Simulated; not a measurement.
Reaction (ligand exchange at a Ge–C bond): `[CH3][GeH2][CH2]Cl` + `OC=S` → `[CH3][GeH2][O]C=S` + `CCl`

Isolated molecules relaxed with PBE0-D4/def2-TZVP; ΔE leaves out vibrations. CBS: MP2 limit from def2 TZ/QZ plus the TZ coupled-cluster correction, frozen cores. This one scheme is used for every species. DFT in def2-TZVPP. B3LYP here is the variant with VWN-RPA as its local correlation; programs differ in this. For Ge outer-core shells are correlated without core-valence functions, which leaves a few kJ/mol of doubt a bond. Scalar relativity is left out up to krypton. One conformer a species, not always the lowest.

```
             level  ΔE (kJ/mol)  difference from CCSD(T)/CBS
            PBE-D4        -51.5                          3.4
           PBE0-D4        -52.8                          2.1
          B3LYP-D4        -61.2                         -6.3
           ωB97X-V        -58.6                         -3.7
               PBE        -52.8                          2.1
            r2SCAN        -58.3                         -3.4
              PBE0        -53.9                          1.0
    MP2/def2-TZVPP        -56.7                         -1.8
CCSD(T)/def2-TZVPP        -56.6                         -1.7
      HF/CBS(def2)        -77.4                        -22.5
       CCSD(T)/CBS        -54.9                            0
```

Largest T1 diagnostic among the species: 0.018.

In def2-TZVPP, CCSD(T) changes the Hartree–Fock value by +19.0 kJ/mol (the triples alone add +1.0 kJ/mol) and MP2 changes it by +18.8 kJ/mol.

CCSD(T)/CBS has its own doubt, a few kJ/mol and more with outer-core shells, so smaller differences from it don't rank the levels.

Wall-clock times of runs on species here (5 to 11 atoms): PBE-D4/def2-TZVPP single point (4 runs), 1.3 to 3.8 s each on 2 to 4 threads; B3LYP-D4/def2-TZVPP single point (4 runs), 1.8 to 7 s each on 2 to 4 threads; PBE0-D4/def2-TZVP vibrational analysis (2 runs), 16 to 22 s each on 2 threads; CCSD(T)/def2-TZVPP single point (4 runs), 3 s to 4.4 min each on 2 to 4 threads. They ran on various Arm Neoverse and Intel Xeon processors (where recorded). Some hosts were shared with other jobs. The program was a development build.
